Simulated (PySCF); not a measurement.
An unknown is described by computed data only.

Formula: C5H6NOP.

* Dipole: 4.93 D [PBE0/def2-SVPD]
* 13C NMR: chemical shifts (computed TMS as zero) by class: 192.2 (1 C), 155.5 (1 C), 148.8 (1 C), 146.0 (1 C), 19.9 (1 C) ppm [GIAO PBE0/pcSseg-1]
* UV, first state: lowest singlet excitation: 3.89 eV (318 nm, f = 0.000) [TDDFT PBE0/def2-SVPD]
* 1H NMR: chemical shifts (computed TMS as zero) by class: 10.39 (1 H), 8.60 (1 H), 7.97 (1 H), 2.93 (3 H) ppm [GIAO PBE0/pcSseg-1]
* Rotational structure: rotational constants A, B, C: 2.778, 1.667, 1.048 GHz [GFN2-xTB]
* UV, strongest line: among the 8 lowest singlet transitions: S6 at 5.68 eV (218 nm, f = 0.213) [TDDFT PBE0/def2-SVPD]
* Triplet: lowest triplet excitation (Tamm–Dancoff): 3.35 eV [TDA PBE0/def2-SVPD]

Gas-phase values; electronic properties from PySCF, density fitting. Levels stand in brackets. The structure is a single GFN2-xTB conformer in the gas phase; no vibrational or solvent corrections. GFN2-xTB frequencies show an imaginary mode (45i cm⁻¹), so this geometry is no minimum at that level. Each NMR value is the plain mean over a class of atoms that symmetry, rotation or inversion makes alike.

Task: Propose a structure and show how it fits.

Result: Numbering: `[CH3:1][c:2]1[nH:3][cH:4][p:5][c:6]1[CH:7]=[O:8]`. 5 carbons fall into 5 classes; from least to most shielded: aldehyde carbon [C7] (192.2 ppm), aromatic CH next to a ring nitrogen [C4] (155.5 ppm), substituted aromatic carbon [C2] (148.8 ppm), substituted aromatic carbon [C6] (146.0 ppm), benzylic-type carbon [C1] (19.9 ppm). Hydrogen classes from least to most shielded: 1 H on an aldehyde carbon, C7 (10.39 ppm), 1 H on a pyrrole-type nitrogen, N3 (8.60 ppm), 1 H on an aromatic CH next to a ring nitrogen, C4 (7.97 ppm), 3 H on a benzylic-type carbon, C1 (2.93 ppm, a mean of values up to 1.1 ppm apart in this geometry). S1 is mainly HOMO−1→LUMO (weight 0.94); the largest Löwdin shares of the orbital it empties are 0.63 on the aldehyde oxygen, 0.15 on the aldehyde carbon, 0.08 on the formyl hydrogen and 0.08 on a substituted aromatic carbon, of the orbital it fills 0.22 on the aldehyde carbon, 0.21 on the aldehyde oxygen, 0.17 on the phosphorus bonded to 2 C and 0.12 on a substituted aromatic carbon. The optimised geometry has point group Cs and is an asymmetric top. Structure: `Cc1[nH]cpc1C=O`. Computed isomers that give other values at the same levels: `COc1cpccn1` (13C chemical shifts (computed TMS as zero) by class: 171.0 (1 C), 157.6 (1 C), 143.9 (1 C), 143.5 (1 C), 55.6 (1 C) ppm); `CC(=O)c1cpc[nH]1` (13C chemical shifts (computed TMS as zero) by class: 191.6 (1 C), 160.4 (1 C), 144.3 (1 C), 144.3 (1 C), 28.1 (1 C) ppm); `COc1ccpcn1` (13C chemical shifts (computed TMS as zero) by class: 192.7 (1 C), 174.0 (1 C), 170.4 (1 C), 120.4 (1 C), 55.8 (1 C) ppm). The assignments are read from this structure; whether some other isomer fits the data as well wasn't checked.

The values belong to the conformer `[CH3:1][c:2]1[nH:3][cH:4][p:5][c:6]1[CH:7]=[O:8]`: P5–C6–C7–O8 180°.

Wall times with 14 atoms in the input: TDDFT PBE0/def2-SVPD, 30 s; PBE0/pcSseg-1 NMR shielding (4 runs), 18 to 75 s each. They ran on one thread of Arm Neoverse N1 or Arm Neoverse V2 (where recorded). Each time covers all that its run computed. Some hosts were shared, so the times are rough.
